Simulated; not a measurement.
Ac III, 87 electrons, occupied as [Xe] 4f14 5d10 6s1.5 6p6 7s1.5 (fractional occupations, a model configuration). Method: scalar-relativistic Kohn-Sham, LDA (Slater exchange, Perdew-Wang correlation), spin-polarised, spherical densities, finite nucleus; open shells are filled with parallel spins first (spin-orbit coupling, left out, can overturn this in heavy ions); Fermi nuclear charge, rms radius 5.6697 fm; computed with a radial shooting solver on a logarithmic mesh with Libxc functionals.

Radial electron density D(r) = 4 pi r^2 rho(r):

| r (bohr) | D(r) (e/bohr) | spin D(r) |
|---|---|---|
| 0.001064 | 20.12 | 0.00220 |
| 0.001239 | 24.59 | 0.00267 |
| 0.001453 | 30.19 | 0.00324 |
| 0.001692 | 36.46 | 0.00387 |
| 0.001986 | 44.11 | 0.00462 |
| 0.00233 | 52.87 | 0.00544 |
| 0.002713 | 62.18 | 0.00626 |
| 0.003183 | 72.84 | 0.00712 |
| 0.003736 | 84.09 | 0.00792 |
| 0.004349 | 94.87 | 0.00853 |
| 0.005104 | 105.7 | 0.00890 |
| 0.005989 | 115.1 | 0.00885 |
| 0.006973 | 122.0 | 0.00832 |
| 0.008182 | 126.3 | 0.00716 |
| 0.009526 | 127.1 | 0.00552 |
| 0.01118 | 124.7 | 0.00343 |
| 0.01312 | 119.8 | 0.00138 |
| 0.01527 | 114.9 | 0.000110 |
| 0.01792 | 112.2 | 0.000278 |
| 0.02103 | 114.7 | 0.00268 |
| 0.02448 | 123.6 | 0.00715 |
| 0.02873 | 139.0 | 0.0132 |
| 0.03372 | 156.6 | 0.0184 |
| 0.03925 | 169.4 | 0.0198 |
| 0.04606 | 172.8 | 0.0154 |
| 0.05362 | 164.6 | 0.00683 |
| 0.06293 | 149.2 | -0.00108 |
| 0.07385 | 137.7 | 0.000279 |
| 0.08597 | 139.1 | 0.0134 |
| 0.1009 | 152.4 | 0.0319 |
| 0.1184 | 164.6 | 0.0377 |
| 0.1378 | 160.0 | 0.0228 |
| 0.1617 | 135.9 | 0.00156 |
| 0.1883 | 109.7 | 0.00569 |
| 0.221 | 98.64 | 0.0431 |
| 0.2593 | 107.4 | 0.0723 |
| 0.3019 | 116.6 | 0.0506 |
| 0.3542 | 108.2 | 0.00317 |
| 0.4157 | 82.16 | 0.0161 |
| 0.4839 | 56.56 | 0.102 |
| 0.5679 | 41.25 | 0.166 |
| 0.6665 | 36.07 | 0.105 |
| 0.7759 | 32.35 | 0.00136 |
| 0.9105 | 25.45 | 0.0248 |
| 1.06 | 18.01 | 0.223 |
| 1.244 | 12.27 | 0.458 |
| 1.46 | 9.068 | 0.525 |
| 1.699 | 7.056 | 0.411 |
| 1.994 | 5.034 | 0.247 |
| 2.34 | 3.177 | 0.172 |
| 2.724 | 1.914 | 0.188 |
| 3.197 | 1.144 | 0.213 |
| 3.752 | 0.7033 | 0.188 |
| 4.368 | 0.4057 | 0.124 |
| 5.125 | 0.1815 | 0.0575 |
| 5.967 | 0.06281 | 0.0196 |
| 7.002 | 0.01416 | 0.00424 |
| 8.217 | 0.002068 | 0.000586 |
| 9.566 | 0.0002114 | 0.0000560 |

D(r) has 4 maxima, at r = 0.00915, 0.0443, 0.123, 0.309 bohr, and minima at 0.0182, 0.0787, 0.219 bohr, inside which lie 1.85, 10.92, 30.02 electrons.

Run time: the run behind this took 0.5 s of wall time on one thread of Intel Xeon Platinum 8259CL. The host was shared, so the time is rough.
